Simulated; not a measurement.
Isolated molecules relaxed with PBE0-D4/def2-TZVP; ΔE leaves out vibrations. CCSD(T)/CBS adds triple-zeta CCSD(T) − MP2 to the extrapolated MP2 energy (def2 sets, frozen cores). This one scheme is used for every species. DFT in def2-TZVPP. For Br outer-core shells are correlated without core-valence functions, which leaves a few kJ/mol of doubt a bond. Scalar relativity is left out up to krypton. Each species was taken in one conformer, which may not be the lowest.

`COB(O)Br` + H₂ → `COBBr` + H₂O  (hydrogenolysis of a B–O bond)

```csv
species,PBE0-D4 energy (Eh)
`COB(O)Br`,-2789.65966
H₂,-1.16855
`COBBr`,-2714.40765
H₂O,-76.38097
```

(1) Work out ΔE.

Largest T1 diagnostic among the species: 0.011.

Results:

(1) ΔE = (-2714.40765) + (-76.38097) − (-2789.65966) − (-1.16855) = 0.03959 Eh = +103.9 kJ/mol. CCSD(T)/CBS gives +101.0 kJ/mol.

At CCSD(T), def2-SVP lies +17.6 kJ/mol from the extrapolated value and def2-TZVPP +1.7 kJ/mol. From BLYP to BHLYP (50 % exact exchange), in def2-TZVPP and without D4, ΔE moves by +3.0 kJ/mol. In def2-TZVPP, CCSD(T) changes the Hartree–Fock value by +7.0 kJ/mol (the triples alone add +2.9 kJ/mol) and MP2 changes it by +11.8 kJ/mol.

Wall-clock times of runs on species here (2 to 9 atoms): PBE0-D4/def2-TZVPP single point (4 runs), 0.05 to 2.7 s each; PBE0-D4/def2-TZVP vibrational analysis (4 runs), 0.15 s to 2.1 min each. They ran on 2 to 4 threads of Arm Neoverse V1 (where recorded). Some hosts were shared, so the times are rough. The program was a development build.
